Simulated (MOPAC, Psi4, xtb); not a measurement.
Approach curve of the dimer CHF3 ··· H6Si2 (SMILES FC(F)F and [SiH3][SiH3]). Monomers: optimised at B3LYP-D3(BJ) (def2-TZVP), held rigid. Orientation: a higher rigid-body minimum at GFN2-xTB. The monomers approach along the line of their centres of mass (distance R); nothing else relaxes.

Geometry at R = 4.16 Å (first 5 atoms: monomer A):
```
13

F      1.2036    -0.4800    -0.2497
C     -0.0028     0.0580    -0.0234
F     -0.9304    -0.7212    -0.5966
F     -0.2194     0.0746     1.2991
H     -0.0510     1.0686    -0.4295
Si     0.0993     1.2992    -3.6444
Si    -2.0690     2.0648    -3.1883
H      0.1842    -0.1656    -3.4268
H      1.0790     1.9681    -2.7540
H      0.4624     1.5909    -5.0526
H     -2.1523     3.5304    -3.4004
H     -3.0481     1.4000    -4.0825
H     -2.4341     1.7680    -1.7817
```

- AM1, restricted, heats of formation (MOPAC)
- GFN1-xTB (xtb)
- SAPT0/jun-cc-pVDZ, frozen core (Psi4)

Interaction energies in kJ/mol:

| R / Å | AM1 | GFN1-xTB |
|---|---|---|
| 3.53 | 53.93 | -4.19 |
| 3.74 | 28.12 | -6.28 |
| 3.95 | 13.94 | -6.36 |
| 4.16 | 7.37 | -5.62 |
| 4.34 | 4.56 | -4.80 |
| 4.54 | 2.81 | -3.91 |
| 4.86 | 1.43 | -2.73 |
| 5.17 | 0.81 | -1.89 |
| 5.69 | 0.32 | -1.01 |
| 6.37 | 0.11 | -0.44 |
| 7.35 | 0.04 | -0.13 |
| 8.65 | 0.01 | -0.02 |

Estimate the SAPT0/jun-cc-pVDZ values at these points.

3.53: 19.98; 3.74: 9.51; 3.95: 4.00; 4.16: 1.26; 4.34: 0.13; 4.54: -0.43; 4.86: -0.63; 5.17: -0.53; 5.69: -0.30; 6.37: -0.12; 7.35: -0.03; 8.65: 0.00 (kJ/mol).
